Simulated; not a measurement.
Sn2+, 48 electrons, occupied as [Ar] 3d10 4s2 4p5.5 4d10 5s2 5p0.5 (fractional occupations, a model configuration). Method: Dirac Kohn-Sham, Wu-Cohen GGA, spin-unpolarised, spherical densities, finite nucleus; open shells are shared between the two j in proportion to 2j + 1; Fermi nuclear charge, rms radius 4.6519 fm; computed with a radial shooting solver on a logarithmic mesh with Libxc functionals.

Spin-orbit splittings of the eigenvalues, e(l+1/2) - e(l-1/2), with zeta = 2 splitting/(2l+1) and mean radii in bohr:

| shell | occ. | splitting (eV) | zeta (eV) | <r> j=l-1/2 | <r> j=l+1/2 |
|---|---|---|---|---|---|
| 2p | 6 | 230.7 | 153.8 | 0.1058 | 0.1112 |
| 3p | 6 | 42.12 | 28.08 | 0.3299 | 0.3411 |
| 3d | 10 | 8.696 | 3.479 | 0.3125 | 0.3161 |
| 4p | 5.5 | 7.692 | 5.128 | 0.8610 | 0.8902 |
| 4d | 10 | 1.089 | 0.4356 | 1.065 | 1.079 |
| 5p | 0.5 | 0.7845 | 0.5230 | 2.527 | 2.609 |
| 5d | 0 | 0.06721 | 0.02688 | 3.962 | 3.993 |

Timing: the calculation behind this took 0.13 s (wall time) on one thread (processor not recorded).
